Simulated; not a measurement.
The gradient vanishes at this geometry of Te3.

```xyz
3

Te    -0.4686     0.0000    -2.1581
Te     0.9372     0.0000     0.0000
Te    -0.4686     0.0000     2.1581
```
Charge 0, spin multiplicity 1.

Q: Is this stationary point a minimum or a saddle point for PBE0-D3(BJ)/def2-TZVP with def2 ECPs, restricted as run? Give the evidence from the Hessian.

A: Minimum. Harmonic wavenumbers (cm⁻¹): 74, 226, 255. The finite-difference Hessian keeps the D3 coordination weights fixed. Another start of this set ends 11.2 kcal/mol lower at this level ([te]1[te][te]1; D3h). Spin–orbit coupling is left out, which matters for heavy atoms. The multiplicity was held at 1; other spin states were not compared, and one may lie lower.
